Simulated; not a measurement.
Values are calculated unless marked as measured or tabulated.
Initial-state core-level shifts of neutral californium when its valence configuration changes from [Rn] 5f10 7s2. Level of theory: scalar-relativistic Kohn-Sham, PBE, spin-unpolarised, spherical densities, point nucleus (a radial shooting solver on a logarithmic mesh with Libxc functionals). Shifts are changes of the shell-averaged eigenvalues in eV (positive: less bound).

| valence | 1s | 3s | 4f | 5s |
|---|---|---|---|---|
| 5f9.5 6d0.5 7s2 | -2.577 | -2.817 | -2.813 | -2.778 |
| 5f10 6d1 7s1 | +0.042 | +0.068 | +0.069 | +0.078 |
| 5f10 6d1 7p1 | -1.411 | -1.356 | -1.357 | -1.352 |
| 5f10.5 7s1.5 | +2.514 | +2.726 | +2.729 | +2.716 |
| 5f9 6d1 7s2 | -5.136 | -5.648 | -5.634 | -5.547 |
| 5f8 7s2 7p2 | -16.158 | -17.345 | -17.277 | -17.034 |
| 5f9 7s2 7p1 | -7.763 | -8.287 | -8.272 | -8.195 |
| 5f10 7s1.5 7p0.5 | -0.937 | -0.922 | -0.923 | -0.925 |

Cost: 9 timed runs behind this took 0.26 to 0.31 s of wall time each (median 0.28 s), on one thread (processor not recorded).
